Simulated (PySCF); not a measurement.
# Heteronuclear NMR

Structure with atom numbers: `[CH3:1][N:2]([CH3:3])[B:4]1[NH:5][BH:6][NH:7][BH:8][NH:9]1`. Each H is labelled by its parent atom.

Gas phase, rapidly exchanging positions averaged, one computed conformer, no relativistic terms. PBE0-D3(BJ)/def2-SVP structure; shielding tensors at PBE0/pcSseg-1 (GIAO); PySCF 2.14.0 with density-fitted response routines.

What are the 15N shifts?

## Answers


```csv
atoms,environment,σ (ppm),δ (ppm)
N7,"nitrogen bonded to 2 B, H, in a 6-membered ring",129.3,-268.9
N5/N9,"nitrogen bonded to 2 B, H, in a 6-membered ring",145.8,-284.0
N2,"nitrogen bonded to 2 C, B",209.8,-342.6
```

Shieldings were converted by a linear fit to measured shifts: 15N (scatter 7.2 ppm rms vs CH3NO2, solution or neat liquid). A few per cent of atoms miss by over 2 rms, more outside the fitted compound classes.

On a 300 MHz spectrometer 15N resonates near 30.4 MHz, so 1 ppm is 30.4 Hz.

The PBE0/pcSseg-1 NMR shielding run behind this (20 atoms in its input) took 27 s on one thread of AMD EPYC 9B14, with a peak memory of 0.94 GiB. The host was shared with other jobs, which can slow a run.
